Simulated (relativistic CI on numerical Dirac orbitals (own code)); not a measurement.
Computed by Dirac-Coulomb-Breit CI, KLI orbitals optimised for each configuration, model QED, unscaled Slater integrals (own radial code, finite nucleus).

The strongest absorption lines from the ground level of an ion, among the configurations computed and to levels below about 331 eV (vacuum wavelength in nm, gf): 5.8855 (1.2), 5.9228 (1.1), 8.3729 (3.7), 8.3829 (6.2), 8.3893 (8.6), 10.680 (0.56), 11.233 (2.3), 11.594 (4.5).

Which ion is it?
A. Ra XXI
B. Ra XXV
C. Rn XXI
D. Ra XXIII

D. Ra XXIII has 66 electrons and the ground level 4f14 5s2 5p4 3P_2; the strongest line goes to 4f14 5s2 5p3 5d 3D°_3. The pattern of lines fixes the number of electrons, and along that sequence the line energies rise steadily with the charge (about as its square where n changes within one kind of shell, about linearly where n is kept but much faster in heavy ions where fine structure, which grows about as Z⁴, sets the gap, and irregularly where shells cross), which fixes Z. Configurations outside the model, such as inner-shell arrays, can give stronger lines. At this charge energies of transitions that change n are usually good to better than 1 %, and those within a shell (Δn = 0) to a few per cent.

LS names give the leading component of a level, which can be under half, so a name can repeat, a term be missing and a line seem to break the LS rules.

Time and hardware: the calculation behind this took 1.1 s (wall time) on one thread of Arm Neoverse V1. The host was shared with other jobs, which can slow a run.
